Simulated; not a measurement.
Species: Ag XX. Configuration: [Ar] 3d10.

Calculated with a radial shooting solver on a logarithmic mesh with Libxc functionals: non-relativistic Kohn-Sham, LB94 model potential, spin-unpolarised, spherical densities, point nucleus; relativity is left out, which matters for an element this heavy.

Energy parts (hartree):
kinetic: 5060.11918
electron-nucleus: -11467.87659
Hartree: 1483.25018
(The LB94 potential has no energy functional, so no total or exchange-correlation energy is given.)

Orbitals (lengths in bohr, moments of r in powers of bohr; r(max) is where P^2 peaks):
\begin{tabular}{lrrrrrr}
orbital & occ. & eigenvalue (hartree) & <r> & <1/r> & r(max) & <r^2> \\ \hline
1s & 2 & -925.8308 & 0.03234 & 46.52 & 0.02144 & 0.001399 \\
2s & 2 & -150.6091 & 0.1400 & 10.60 & 0.1189 & 0.02301 \\
2p & 6 & -141.7724 & 0.1195 & 10.62 & 0.09313 & 0.01736 \\
3s & 2 & -42.68295 & 0.3770 & 3.799 & 0.3426 & 0.1619 \\
3p & 6 & -39.08289 & 0.3675 & 3.732 & 0.3285 & 0.1562 \\
3d & 10 & -32.45978 & 0.3363 & 3.606 & 0.2691 & 0.1337 \\
4s & 0 & -19.48874 & 0.7858 & 1.797 & 0.7660 & 0.6925 \\
4p & 0 & -18.13552 & 0.7979 & 1.746 & 0.7765 & 0.7185 \\
4d & 0 & -15.81430 & 0.8141 & 1.643 & 0.7864 & 0.7572 \\
4f & 0 & -13.35998 & 0.8119 & 1.409 & 0.7163 & 0.7409 \\
\end{tabular}

The highest occupied level is 3d at -883.28 eV. The density falls to 0.001 e/bohr^3 at r = 1.16 bohr.

Timing: the calculation behind this took 1.8 s of wall time on one thread (processor not recorded).
